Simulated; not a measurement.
The numbers below are computed, except where a source is named.
All-electron atom: V IV in [Ar] 4s2 (not the ground configuration). Level of theory: Dirac Kohn-Sham, XLYP, spin-unpolarised, spherical densities, point nucleus (a radial shooting solver on a logarithmic mesh with Libxc functionals).

Unscreened Slater integrals over Kohn-Sham orbitals (cm^-1). Large and small components are both included. Empty in this configuration: 3d3/2.

integral,value
"F0(4s1/2,4s1/2)",84484
"F0(4s1/2,3p3/2)",106300
"G1(4s1/2,3p3/2)",8865.0
"F0(4s1/2,3p1/2)",106400
"G1(4s1/2,3p1/2)",8821.1
"F0(4s1/2,3s1/2)",106920
"G0(4s1/2,3s1/2)",6438.1
"F0(4s1/2,3d3/2)",105030
"G2(4s1/2,3d3/2)",12124
"F0(3p3/2,3p3/2)",207090
"F2(3p3/2,3p3/2)",104570
"F0(3p3/2,3p1/2)",207830
"G2(3p3/2,3p1/2)",104870
"F0(3p3/2,3s1/2)",211610
"G1(3p3/2,3s1/2)",140890
"F0(3p3/2,3d3/2)",198660
"F2(3p3/2,3d3/2)",96723
"G1(3p3/2,3d3/2)",118770
"G3(3p3/2,3d3/2)",73341
"F0(3p1/2,3p1/2)",208580
"F0(3p1/2,3s1/2)",212390
"G1(3p1/2,3s1/2)",141330
"F0(3p1/2,3d3/2)",199350
"G1(3p1/2,3d3/2)",119400
"F0(3s1/2,3s1/2)",216580
"F0(3s1/2,3d3/2)",203020
"G2(3s1/2,3d3/2)",91935
"F0(3d3/2,3d3/2)",192230
"F2(3d3/2,3d3/2)",92838

The calculation behind this took 0.1 s on one thread (processor not recorded).
